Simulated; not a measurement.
Species: Pu. Configuration: [Hg] 5f6 6p5.5 7s2 6d0.5 (fractional occupations, a model configuration). Calculated with a radial shooting solver on a logarithmic mesh with Libxc functionals: Dirac Kohn-Sham, RPBE, spin-unpolarised, spherical densities, finite nucleus; open shells are shared between the two j in proportion to 2j + 1; Fermi nuclear charge, rms radius 5.8948 fm.

Unscreened Slater integrals over Kohn-Sham orbitals (cm^-1). Large and small components are both included. Empty in this configuration: 7p1/2.

integral          value
F0(6d5/2,6d5/2)   56190
F2(6d5/2,6d5/2)   27575
F4(6d5/2,6d5/2)   17658
F0(6d5/2,6d3/2)   58609
F2(6d5/2,6d3/2)   28824
G2(6d5/2,6d3/2)   28737
G4(6d5/2,6d3/2)   18457
F0(6d5/2,5f7/2)   72955
F2(6d5/2,5f7/2)   21695
F4(6d5/2,5f7/2)   11341
G1(6d5/2,5f7/2)   14620
G3(6d5/2,5f7/2)   10010
G5(6d5/2,5f7/2)  7286.5
F0(6d5/2,5f5/2)   73375
F2(6d5/2,5f5/2)   21103
F4(6d5/2,5f5/2)   10858
G1(6d5/2,5f5/2)   13275
G3(6d5/2,5f5/2)  9276.1
G5(6d5/2,5f5/2)  6800.7
F0(6d5/2,7p1/2)   41719
G3(6d5/2,7p1/2)   11187
F0(6d3/2,6d3/2)   61336
F2(6d3/2,6d3/2)   30443
F0(6d3/2,5f7/2)   78333
F2(6d3/2,5f7/2)   24962
G3(6d3/2,5f7/2)   12102
G5(6d3/2,5f7/2)  8796.4
F0(6d3/2,5f5/2)   78841
F2(6d3/2,5f5/2)   24365
G1(6d3/2,5f5/2)   16309
G3(6d3/2,5f5/2)   11301
F0(6d3/2,7p1/2)   42588
G1(6d3/2,7p1/2)   15535
F0(5f7/2,5f7/2)  141670
F2(5f7/2,5f7/2)   68069
F4(5f7/2,5f7/2)   43716
F6(5f7/2,5f7/2)   31841
F0(5f7/2,5f5/2)  144360
F2(5f7/2,5f5/2)   69553
F4(5f7/2,5f5/2)   44726
G2(5f7/2,5f5/2)   69468
G4(5f7/2,5f5/2)   44684
G6(5f7/2,5f5/2)   32567
F0(5f7/2,7p1/2)   46503
G4(5f7/2,7p1/2)  1836.4
F0(5f5/2,5f5/2)  147160
F2(5f5/2,5f5/2)   71169
F4(5f5/2,5f5/2)   45837
F0(5f5/2,7p1/2)   46615
G2(5f5/2,7p1/2)  1952.4
F0(7p1/2,7p1/2)   35749

Timing: the calculation behind this took 0.33 s (wall time) on one thread (processor not recorded).
